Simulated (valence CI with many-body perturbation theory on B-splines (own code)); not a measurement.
# E1 line list for Cn LXXX

Level of theory: valence CI with perturbative core correlation (CI+MBPT): five valence electrons over a frozen Dirac-Fock core [Ar] 3d10, radial functions for each j: 11 s, 11 p, 10 d, 8 f, 5 g, 2 h, with the one-electron correlation potential Σ1, the two-electron term Σ2, the three-electron term Σ3, Breit, model QED; selected CI, second order for the rest, scaled by the run's own slope (own B-spline code, finite nucleus).

No measured spectrum was set against this ion. As an estimate, large intervals hold to a few tenths of a per cent, small ones and those within an open d or f shell to about a per cent. Among the levels kept, up to 2300 cm⁻¹ of a level comes from second order outside the variational space, and about a tenth of that is noise between levels of different J, which matters for small intervals. The start configuration was taken from a lighter ion of the sequence.

Lines 151 to 200 of 574 in falling wavelength, among levels below 2360.1 eV, chosen from the strongest by gf and those to the six lowest levels. Wavelengths and rates use the calculated energies. Electric multipoles are in the length gauge, E1 and E2 with the static RPA response of the core. Weak lines are less certain than strong ones. Lines between different terms over intervals too small for the method are left out, as are lines whose strength nearly cancels. The highest levels of a list are the least certain.

Levels are named by their leading jj configuration (3d3/2^4 stands for four electrons in 3d with j = 3/2), which in mixed levels can hold well under half, so a name can repeat and another be missing. Letters in brackets count levels of one name in rising energy.

```csv
λ vac (nm),Upper,Lower,A (s⁻¹),S (a.u.)
3.373,(4s^2 4p1/2 4d3/2 4f7/2) J=7/2 [b],(4s^2 4p1/2 4d3/2 4d5/2) J=5/2 [b],2.53e+11,3.84e-02
3.352,(4s^2 4p1/2 4p3/2 4f7/2) J=5/2 [b],(4s^2 4p1/2 4p3/2 4d5/2) J=3/2 [b],4.61e+11,5.14e-02
3.349,(4s^2 4p1/2 4p3/2 4f7/2) J=3/2,(4s^2 4p1/2 4p3/2 4d5/2) J=1/2,4.59e+11,3.40e-02
3.348,(4s 4p1/2^2 4p3/2 4f7/2) J=7/2 [a],(4s 4p1/2^2 4p3/2 4d5/2) J=7/2 [a],1.60e+11,2.37e-02
3.345,(4s 4p1/2^2 4p3/2 4f7/2) J=9/2 [a],(4s 4p1/2^2 4p3/2 4d5/2) J=7/2 [a],3.62e+11,6.68e-02
3.341,(4s^2 4p1/2 4d5/2 4f7/2) J=5/2 [a],(4s^2 4p1/2 4d5/2^2) J=5/2,4.36e+11,4.81e-02
3.333,(4s^2 4p1/2 4p3/2 4f7/2) J=3/2,(4s^2 4p1/2 4p3/2 4d5/2) J=3/2 [b],1.45e+11,1.06e-02
3.333,(4s^2 4p1/2 4d5/2 4f7/2) J=3/2 [a],(4s^2 4p1/2 4d5/2^2) J=3/2,4.99e+11,3.65e-02
3.328,(4s 4p1/2^2 4d3/2 4f7/2) J=7/2 [b],(4s 4p1/2^2 4d3/2 4d5/2) J=5/2 [b],4.13e+11,6.00e-02
3.327,(4s 4p1/2^2 4d3/2 4f7/2) J=3/2,(4s 4p1/2^2 4d3/2 4d5/2) J=1/2,4.80e+11,3.49e-02
3.323,(4s^2 4p1/2 4d5/2 4f7/2) J=5/2 [a],(4s^2 4p1/2 4d5/2^2) J=3/2,9.83e+10,1.07e-02
3.315,(4s 4p1/2^2 4p3/2 4f7/2) J=5/2 [a],(4s 4p1/2^2 4p3/2 4d5/2) J=3/2 [a],5.03e+11,5.43e-02
3.312,(4s^2 4p1/2 4d3/2 4f7/2) J=5/2 [b],(4s^2 4p1/2 4d3/2 4d5/2) J=3/2 [b],4.32e+11,4.65e-02
3.300,(4s 4p1/2^2 4p3/2 4f7/2) J=5/2 [b],(4s 4p1/2^2 4p3/2 4d5/2) J=3/2 [b],4.72e+11,5.03e-02
3.293,(4s^2 4p1/2 4d3/2 4f7/2) J=9/2 [a],(4s^2 4p1/2 4d3/2 4d5/2) J=9/2,9.47e+10,1.67e-02
3.293,(4s^2 4p1/2 4d5/2 4f7/2) J=3/2 [b],(4s^2 4p1/2 4d5/2^2) J=1/2,6.71e+11,4.73e-02
3.288,(4s^2 4p1/2^2 4f7/2) J=7/2,(4s^2 4p1/2^2 4d5/2) J=5/2,7.52e+11,1.06e-01
3.288,(4s^2 4p1/2 4d3/2 4f7/2) J=5/2 [a],(4s^2 4p1/2 4d3/2 4d5/2) J=3/2 [a],5.00e+11,5.26e-02
3.287,(4s 4p1/2^2 4d3/2 4f7/2) J=7/2 [b],(4s 4p1/2^2 4d3/2 4d5/2) J=7/2 [b],1.14e+11,1.60e-02
3.285,(4s^2 4p1/2 4p3/2 4f7/2) J=7/2 [a],(4s^2 4p1/2 4p3/2 4d5/2) J=5/2 [a],3.80e+11,5.33e-02
3.283,(4s^2 4p1/2 4d5/2 4f7/2) J=1/2,(4s^2 4p1/2 4d5/2^2) J=1/2,8.82e+11,3.08e-02
3.283,(4s 4p1/2^2 4d3/2 4f7/2) J=5/2 [b],(4s 4p1/2^2 4d3/2 4d5/2) J=3/2 [b],2.75e+11,2.88e-02
3.276,(4s^2 4p1/2 4d3/2 4f7/2) J=7/2 [a],(4s^2 4p1/2 4d3/2 4d5/2) J=5/2 [a],5.09e+11,7.06e-02
3.276,(4s 4p1/2^2 4p3/2 4f7/2) J=7/2 [a],(4s 4p1/2^2 4p3/2 4d5/2) J=5/2 [a],4.91e+11,6.81e-02
3.274,(4s^2 4p1/2 4d3/2 4f7/2) J=3/2,(4s^2 4p1/2 4d3/2 4d5/2) J=1/2,5.78e+11,4.00e-02
3.270,(4s^2 4p1/2 4d5/2 4f7/2) J=5/2 [b],(4s^2 4p1/2 4d5/2^2) J=5/2,2.14e+11,2.22e-02
3.270,(4s^2 4p1/2 4d5/2 4f7/2) J=7/2 [b],(4s^2 4p1/2 4d5/2^2) J=5/2,1.02e+12,1.40e-01
3.268,(4s 4p1/2^2 4d3/2 4f7/2) J=5/2 [b],(4s 4p1/2^2 4d3/2 4d5/2) J=5/2 [b],2.36e+11,2.44e-02
3.267,(4s 4p1/2^2 4d3/2 4f7/2) J=7/2 [a],(4s 4p1/2^2 4d3/2 4d5/2) J=5/2 [a],5.17e+11,7.12e-02
3.264,(4s 4p1/2^2 4d3/2 4f7/2) J=5/2 [a],(4s 4p1/2^2 4d3/2 4d5/2) J=3/2 [a],5.49e+11,5.65e-02
3.263,(4s^2 4p1/2 4d3/2 4f7/2) J=9/2 [a],(4s^2 4p1/2 4d3/2 4d5/2) J=7/2 [a],5.36e+11,9.19e-02
3.253,(4s^2 4p1/2 4d5/2 4f7/2) J=5/2 [b],(4s^2 4p1/2 4d5/2^2) J=3/2,1.08e+12,1.10e-01
3.252,(4s 4p1/2^2 4d3/2 4f7/2) J=9/2 [b],(4s 4p1/2^2 4d3/2 4d5/2) J=7/2 [b],5.05e+11,8.58e-02
3.249,(4s^2 4p1/2 4d3/2 4f7/2) J=5/2 [b],(4s^2 4p1/2 4p3/2 4f5/2) J=3/2 [b],1.87e+11,1.90e-02
3.249,(4s^2 4p1/2 4d3/2 4f7/2) J=3/2,(4s^2 4p1/2 4d3/2 4d5/2) J=3/2 [a],3.06e+11,2.07e-02
3.249,(4s^2 4p1/2 4d3/2 4f7/2) J=7/2 [a],(4s^2 4p1/2 4d3/2 4d5/2) J=7/2 [a],2.15e+11,2.92e-02
3.246,(4s^2 4p1/2 4p3/2 4f7/2) J=5/2 [a],(4s^2 4p1/2 4p3/2 4d5/2) J=3/2 [a],7.34e+11,7.43e-02
3.242,(4s^2 4p1/2 4d5/2 4f7/2) J=9/2 [b],(4s^2 4p1/2 4d5/2^2) J=9/2,1.00e+11,1.68e-02
3.242,(4s 4p1/2^2 4d3/2 4f7/2) J=9/2 [a],(4s 4p1/2^2 4d3/2 4d5/2) J=7/2 [a],5.10e+11,8.57e-02
3.241,(4s^2 4p1/2 4p3/2 4f7/2) J=7/2 [b],(4s^2 4p1/2 4p3/2 4d5/2) J=5/2 [a],2.59e+11,3.49e-02
3.239,(4s 4p1/2^2 4d3/2 4f7/2) J=3/2,(4s 4p1/2^2 4d3/2 4d5/2) J=3/2 [b],1.70e+11,1.14e-02
3.237,(4s^2 4p1/2 4d5/2 4f7/2) J=7/2 [b],(4s^2 4p1/2 4d5/2^2) J=9/2,9.55e+10,1.28e-02
3.237,(4s^2 4p1/2 4d3/2 4f7/2) J=5/2 [a],(4s^2 4p1/2 4d3/2 4d5/2) J=5/2 [a],2.83e+11,2.84e-02
3.236,(4s 4p1/2^2 4p3/2 4f7/2) J=7/2 [b],(4s 4p1/2^2 4p3/2 4d5/2) J=7/2 [b],7.99e+10,1.07e-02
3.236,(4s^2 4p1/2 4d5/2 4f7/2) J=11/2 [b],(4s^2 4p1/2 4d5/2^2) J=9/2,1.64e+12,3.30e-01
3.231,(4s 4p1/2^2 4p3/2 4f7/2) J=9/2 [b],(4s 4p1/2^2 4p3/2 4d5/2) J=7/2 [b],6.21e+11,1.03e-01
3.226,(4s^2 4p1/2 4d3/2 4f7/2) J=7/2 [b],(4s^2 4p1/2 4p3/2 4f5/2) J=5/2 [b],2.87e+11,3.80e-02
3.225,(4s 4p1/2^2 4p3/2 4f7/2) J=3/2,(4s 4p1/2^2 4p3/2 4d5/2) J=3/2 [a],2.96e+11,1.96e-02
3.224,(4s^2 4p1/2 4d3/2 4f7/2) J=11/2,(4s^2 4p1/2 4d3/2 4d5/2) J=9/2,5.34e+11,1.06e-01
3.218,(4s 4p1/2^2 4p3/2 4f7/2) J=5/2 [a],(4s 4p1/2^2 4p3/2 4d5/2) J=5/2 [a],2.29e+11,2.26e-02
```

Cost: a run of the calculation behind this took 4.4 min (wall time) on one thread of Arm Neoverse V2. The host was shared with other jobs, which can slow a run.
